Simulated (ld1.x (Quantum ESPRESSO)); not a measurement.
## Pseudopotential generation for Am (Z = 95): PAW, LDA (PZ), non-relativistic.

- Element: Am (Z = 95)
- Generator: ld1.x (Quantum ESPRESSO) 7.5
- Type: PAW
- Functional: LDA (PZ)
- Relativity: non-relativistic
- Frozen core: [Xe] 4f14 5d10 5f6
- Valence charge: 11
- Reference configuration: 6s2 6p6 6d1 7s1 7p1
- Partial waves: 6s (bound): rcut 2.10, rcutus 2.70 bohr; 7s (bound): rcut 2.10, rcutus 2.70 bohr; 6p (bound): rcut 2.40, rcutus 3.05 bohr; 7p (bound): rcut 2.40, rcutus 3.05 bohr; 6d (bound): rcut 2.15, rcutus 2.65 bohr; 6d channel at 0.15 Ry: rcut 2.15, rcutus 2.65 bohr
- Local potential: all-electron potential smoothed inside 2.60 bohr (lloc = -1)
- Core correction: a·sin(br)/r model core, default radius (core density twice the valence density)
- Augmentation charge: PSQ, inside the norm-conserving radii

All-electron outer shells of the reference configuration (LDA (PZ), non-relativistic, ld1.x):

| shell | level (eV) | outermost node (bohr) | outermost maximum (bohr) |
| --- | --- | --- | --- |
| 5d | -122.32 | 0.41 | 0.75 |
| 6s | -39.84 | 0.84 | 1.45 |
| 6p | -24.93 | 0.88 | 1.60 |
| 5f | -14.75 | 0.40 | 0.90 |
| 6d | -4.69 | 1.00 | 2.16 |
| 7s | -4.22 | 1.91 | 3.79 |
| 7p | -1.95 | 2.19 | 4.81 |

**Question.** Does the generator finish with these settings?

**Answer.** No. ld1.x (Quantum ESPRESSO) 7.5 stopped with "new_paw_hamiltonian: negative rho": the spherical valence density built from the smooth waves and the augmentation charge turned negative at some radius.

Cost: the run behind this lasted 0.7 s of wall time on one thread (processor not recorded).
